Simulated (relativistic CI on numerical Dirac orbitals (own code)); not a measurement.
## Ds62+: computed level list

These numbers are calculated, not measured: Dirac-Coulomb-Breit CI, orbitals from a KLI potential per configuration, QED by a radiative potential, unscaled Slater integrals (own radial code, finite nucleus).

Configuration list (outside the closed core [Ar] 3d10): 4s²4p⁶4d¹⁰4f², 4s²4p⁶4d⁹4f³, 4s²4p⁵4d¹⁰4f³, 4s²4p⁶4d¹⁰4f5s, 4s²4p⁶4d¹⁰4f5p, 4s²4p⁶4d¹⁰5s², 4s4p⁶4d¹⁰4f³, 4s²4p⁶4d⁹4f²5s, 4s²4p⁶4d¹⁰5s5p, 4s²4p⁶4d¹⁰4f5d, 4s²4p⁶4d⁹4f5s², 4s²4p⁶4d⁹4f²5p, 4s²4p⁶4d¹⁰5s5d, 4s²4p⁶4d¹⁰5p², 4s²4p⁶4d¹⁰4f5f, 4s²4p⁶4d⁹4f5s5p. Levels of other configurations are missing.

The lowest level is 4s²4p⁶4d¹⁰4f² ³H4, with 78 % of that term; Hund's rules for 4s²4p⁶4d¹⁰4f² give ³H with J = 4, in agreement.

```csv
No.,Configuration,Term,J,E (10³ cm⁻¹),%,Next component (%),Lifetime (s)
1,4s²4p⁶4d¹⁰4f²,³H,4,0.0,78,20 ¹G,
2,4s²4p⁶4d¹⁰4f²,³F,2,52.8,64,31 ¹D,3.11e+01
3,4s²4p⁶4d¹⁰4f²,³P,0,191.5,69,31 ¹S,6.58e-02
4,4s²4p⁶4d¹⁰4f²,³H,5,327.7,100,,1.39e-06
5,4s²4p⁶4d¹⁰4f²,¹G,4,353.3,43,38 ³F,4.27e-06
6,4s²4p⁶4d¹⁰4f²,³F,3,358.1,100,,2.03e-06
7,4s²4p⁶4d¹⁰4f²,¹I,6,420.0,73,27 ³H,2.07e-04
8,4s²4p⁶4d¹⁰4f²,³P,2,423.8,52,27 ³F,2.52e-06
9,4s²4p⁶4d¹⁰4f²,³P,1,463.1,100,,3.09e-06
10,4s²4p⁶4d¹⁰4f²,³H,6,686.4,73,27 ¹I,1.16e-06
11,4s²4p⁶4d¹⁰4f²,³F,4,694.8,59,38 ¹G,1.12e-06
12,4s²4p⁶4d¹⁰4f²,¹D,2,770.4,48,43 ³P,1.07e-06
13,4s²4p⁶4d¹⁰4f²,¹S,0,909.1,69,31 ³P,6.76e-07
14,4s²4p⁶4d⁹4f³,³G°,4,3086.2,22,22 ⁵H°,1.75e-10
15,4s²4p⁶4d⁹4f³,⁵H°,3,3099.7,36,25 ³G°,1.34e-10
16,4s²4p⁶4d⁹4f³,⁵G°,2,3109.0,63,31 ³F°,2.39e-10
17,4s²4p⁶4d⁹4f³,³H°,5,3115.0,23,21 ³I°,1.35e-10
18,4s²4p⁶4d⁹4f³,³L°,7,3136.6,34,21 ³K°,1.37e-08
19,4s²4p⁶4d⁹4f³,³K°,6,3137.6,25,22 ³I°,1.10e-08
20,4s²4p⁶4d⁹4f³,³D°,2,3148.2,29,18 ³P°,1.25e-10
21,4s²4p⁶4d⁹4f³,³P°,1,3169.2,27,21 ⁵D°,9.83e-11
22,4s²4p⁶4d⁹4f³,³G°,4,3188.1,27,18 ³F°,7.35e-10
23,4s²4p⁶4d⁹4f³,³F°,3,3208.1,26,23 ³D°,4.58e-10
24,4s²4p⁶4d⁹4f³,⁵D°,0,3235.2,48,46 ³P°,1.23e-09
25,4s²4p⁶4d⁹4f³,³F°,3,3280.8,23,18 ⁵G°,1.06e-09
26,4s²4p⁶4d⁹4f³,³H°,5,3287.2,25,18 ³I°,2.32e-09
27,4s²4p⁶4d⁹4f³,³P°,1,3299.1,24,21 ⁵D°,2.29e-10
28,4s²4p⁶4d⁹4f³,³D°,2,3311.4,22,16 ⁵F°,1.80e-09
29,4s²4p⁶4d⁹4f³,³G°,4,3319.6,22,20 ³H°,1.45e-09
30,4s²4p⁶4d⁹4f³,⁵H°,5,3393.9,39,17 ⁵G°,4.31e-10
31,4s²4p⁶4d⁹4f³,³F°,4,3417.3,22,15 ⁵D°,1.83e-10
32,4s²4p⁶4d⁹4f³,⁵I°,6,3422.4,38,21 ⁵H°,8.20e-11
33,4s²4p⁶4d⁹4f³,⁵L°,8,3422.9,46,29 ³L°,1.49e-06
34,4s²4p⁶4d⁹4f³,⁵G°,3,3424.6,24,19 ⁵D°,1.60e-10
35,4s²4p⁶4d⁹4f³,³H°,4,3428.7,37,33 ⁵G°,6.40e-11
36,4s²4p⁶4d⁹4f³,⁵G°,3,3430.0,33,17 ⁵F°,5.07e-11
37,4s²4p⁶4d⁹4f³,⁵K°,7,3434.4,41,17 ³I°,2.37e-09
38,4s²4p⁶4d⁹4f³,³I°,5,3451.2,30,24 ³G°,1.17e-10
39,4s²4p⁶4d⁹4f³,⁵D°,2,3462.4,33,22 ⁵P°,5.09e-11
40,4s²4p⁶4d⁹4f³,³F°,3,3466.5,31,20 ³D°,5.01e-11
41,4s²4p⁶4d⁹4f³,³H°,4,3468.6,27,22 ¹G°,8.79e-11
42,4s²4p⁶4d⁹4f³,³M°,9,3469.7,35,22 ¹M°,
43,4s²4p⁶4d⁹4f³,³H°,6,3473.6,30,27 ³K°,4.92e-10
44,4s²4p⁶4d⁹4f³,⁵G°,5,3474.1,30,19 ³H°,1.20e-10
45,4s²4p⁶4d⁹4f³,³F°,2,3480.2,27,14 ⁵S°,1.28e-10
46,4s²4p⁶4d⁹4f³,³M°,10,3484.5,38,29 ³N°,4.08e-02
47,4s²4p⁶4d⁹4f³,³L°,7,3484.7,33,32 ³I°,1.68e-09
48,4s²4p⁶4d⁹4f³,³H°,5,3486.0,27,25 ³I°,1.71e-10
49,4s²4p⁶4d⁹4f³,³F°,4,3487.6,26,23 ⁵D°,1.70e-10
50,4s²4p⁶4d⁹4f³,⁵G°,2,3492.2,28,27 ³F°,2.60e-10
51,4s²4p⁶4d⁹4f³,³I°,6,3496.2,31,25 ³H°,5.00e-10
52,4s²4p⁶4d⁹4f³,³I°,7,3498.9,40,32 ³K°,6.40e-11
53,4s²4p⁶4d⁹4f³,³P°,0,3500.6,46,36 ⁵D°,3.69e-10
54,4s²4p⁶4d⁹4f³,³D°,1,3500.9,32,31 ⁵D°,5.29e-11
55,4s²4p⁶4d⁹4f³,³L°,8,3506.1,35,35 ³K°,2.26e-05
56,4s²4p⁶4d⁹4f³,¹I°,6,3506.1,25,21 ³K°,3.45e-10
57,4s²4p⁶4d⁹4f³,³H°,4,3510.1,29,26 ³F°,1.73e-10
58,4s²4p⁶4d⁹4f³,³G°,3,3517.2,22,19 ³D°,1.22e-10
59,4s²4p⁶4d⁹4f³,³D°,2,3525.1,31,20 ¹D°,3.21e-10
60,4s²4p⁶4d⁹4f³,³I°,6,3527.9,24,22 ¹I°,1.72e-09
61,4s²4p⁶4d⁹4f³,³H°,5,3535.8,30,21 ³I°,1.18e-10
62,4s²4p⁶4d⁹4f³,³F°,2,3542.2,40,19 ³D°,6.76e-11
63,4s²4p⁶4d⁹4f³,¹L°,8,3546.5,34,23 ³K°,1.42e-04
64,4s²4p⁶4d⁹4f³,³D°,1,3552.3,49,23 ⁵D°,6.85e-11
65,4s²4p⁶4d⁹4f³,³G°,3,3558.2,38,14 ¹F°,1.20e-10
66,4s²4p⁶4d⁹4f³,³S°,1,3561.9,26,19 ⁵D°,3.15e-11
67,4s²4p⁶4d⁹4f³,³H°,4,3563.4,29,21 ³G°,8.35e-11
68,4s²4p⁶4d⁹4f³,⁵I°,6,3564.4,38,28 ³I°,7.34e-09
69,4s²4p⁶4d⁹4f³,⁵D°,0,3569.1,57,26 ³P°,2.19e-10
70,4s²4p⁶4d⁹4f³,⁵F°,4,3575.9,20,18 ⁵G°,6.27e-10
```

Energies count from the lowest computed level; ° marks odd parity; lifetimes are radiative, by E1, M1, E2, M2 decay to levels of this space only; some are left blank where a channel outside the calculation adds to the decay or the decay crosses a small, uncertain gap.

The mean weight of the leading LS term, summed over parents, in these 70 levels is 39 %, and that of the leading jj configuration (from the same eigenvectors) 97 %, so jj coupling describes them better and the LS labels are nominal.

At this charge energies of transitions that change n are usually good to better than 1 %, and those within a shell (Δn = 0) to a few per cent.

LS names give the leading component of a level, which can be under half, so a name can repeat, a term be missing and a line seem to break the LS rules.

Time and hardware: the calculation behind this needed 1.8 s (wall time) on one thread (processor not recorded).
